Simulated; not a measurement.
Species: Pu I. Configuration: [Rn] 5f6 7s2 (the NIST ground configuration).

All-electron calculation, scalar-relativistic Kohn-Sham, r2SCAN, spin-polarised, spherical densities, finite nucleus; open shells are filled with parallel spins first (spin-orbit coupling, left out, can overturn this in heavy ions); meta-GGA in the generalised Kohn-Sham scheme; Fermi nuclear charge, rms radius 5.8948 fm. Program: a radial shooting solver on a logarithmic mesh with Libxc functionals.

Energy parts (eV):
| part | energy |
|---|---|
| total | -804173.75 |
| kinetic | 953089.08 |
| electron-nucleus | -2042556.10 |
| Hartree | 298659.63 |
| exchange-correlation | -13366.35 |

Orbitals (lengths in bohr, moments of r in powers of bohr; r(90%) holds 90 % of the orbital's charge):
orbital  occ.  eigenvalue (eV)   <1/r>  r(90%)
1s down     1        -122309.7   127.4  0.0245
1s up       1        -122309.7   127.4  0.0245
2s down     1        -23094.82   30.08  0.0868
2s up       1        -23094.81   30.08  0.0868
2p down     3        -19050.21   24.83  0.0851
2p up       3        -19050.20   24.83  0.0851
3s up       1        -5885.734   11.08   0.210
3s down     1        -5884.918   11.08   0.210
3p up       3        -4764.850   9.606   0.221
3p down     3        -4763.999   9.607   0.221
3d up       5        -3819.103   8.880   0.208
3d down     5        -3818.461   8.880   0.208
4s up       1        -1525.647   4.836   0.442
4s down     1        -1525.257   4.834   0.442
4p up       3        -1158.448   4.240   0.481
4p down     3        -1158.195   4.238   0.481
4d up       5        -797.2855   3.827   0.511
4d down     5        -796.9744   3.826   0.511
4f up       7        -419.3382   3.482   0.526
4f down     7        -418.6641   3.482   0.526
5s up       1        -341.8456   2.180   0.906
5s down     1        -339.4880   2.191   0.902
5p up       3        -228.0470   1.878    1.03
5p down     3        -224.6824   1.890    1.02
5d up       5        -109.3789   1.565    1.23
5d down     5        -105.0938   1.575    1.23
6s up       1         -51.4193  0.9321    2.02
6s down     1         -47.5733  0.9139    2.06
6p up       3         -24.1227  0.7337    2.55
6p down     3         -21.4081  0.7120    2.63
7s up       1          -4.0765  0.3042    6.00
7s down     1          -3.5992  0.2812    6.51
5f up       6          -3.1661  0.9784    2.29
6d up       0          -1.5383  0.3894    5.45
7p down     0          -0.8338  0.1958    9.08
7p up       0          -0.7928  0.2161    8.51
6d down     0          -0.6388  0.3183    7.10

The highest occupied level is 5f up at -3.166 eV. Spin moment in Bohr magnetons: 6. Summed over all electrons, <r^2> = 99.23 bohr^2, which gives a Langevin (diamagnetic) susceptibility term of -78.6 x 10^-6 cm^3/mol.

Time and hardware: the calculation behind this took 0.36 s on one thread (processor not recorded).
